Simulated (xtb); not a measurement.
xtb input (GFN2-xTB):

```bash
xtb mol.xyz --gfn 2 --ohess tight --chrg 0 --uhf 0
```
mol.xyz:
```
20

C     -1.84099993     0.15251160     0.06014997
C     -1.12964351    -1.23361373     0.14241722
C      0.27324505    -1.07645091     0.73214516
C      1.13240212    -0.14374780    -0.07633760
C      0.49070466     1.25521815    -0.21590452
C     -0.95644710     1.10551754    -0.75242006
N      2.42697566     0.00249968     0.50587633
H     -1.99468857     0.59856005     1.03169664
H     -2.80652880     0.02060595    -0.46256820
H     -1.73137340    -1.83670962     0.80289339
H     -1.13354303    -1.69365535    -0.80627651
H      0.72614074    -2.08207036     0.72396543
H      0.20478242    -0.70941473     1.77425793
H      1.20993016    -0.53619876    -1.14916522
H      0.42529165     1.69089268     0.79370143
H      1.04589964     1.86702035    -0.84670817
H     -0.94923639     0.74688940    -1.79587854
H     -1.40124828     2.08947085    -0.82879524
H      2.99237222     0.58312641    -0.07029415
H      2.93719066    -0.93909765     0.55779673
```

End of the output:

```
   ------------------------------------------------------------------------

         :::::::::::::::::::::::::::::::::::::::::::::::::::::
         ::                  THERMODYNAMIC                  ::
         :::::::::::::::::::::::::::::::::::::::::::::::::::::
         :: total free energy         -22.253214818487 Eh   ::
         ::.................................................::
         :: total energy              -22.406988649634 Eh   ::
         :: zero point energy           0.184282625024 Eh   ::
Note: The following floating-point exceptions are signalling: IEEE_UNDERFLOW_FLAG IEEE_DENORMAL
normal termination of xtb
         :: G(RRHO) w/o ZPVE           -0.030508793876 Eh   ::
         :: G(RRHO) contrib.            0.153773831148 Eh   ::
         :::::::::::::::::::::::::::::::::::::::::::::::::::::

optimized geometry written to: xtbopt.xyz

           -------------------------------------------------
          | TOTAL ENERGY              -22.406988649634 Eh   |
          | TOTAL ENTHALPY            -22.214717122367 Eh   |
          | TOTAL FREE ENERGY         -22.253214818487 Eh   |
          | GRADIENT NORM               0.000299264995 Eh/α |
          | HOMO-LUMO GAP              10.817171933982 eV   |
           -------------------------------------------------

------------------------------------------------------------------------
------------------------------------------------------------------------
 total:
 SCF:
 ANC optimizer:
 analytical hessian:
```
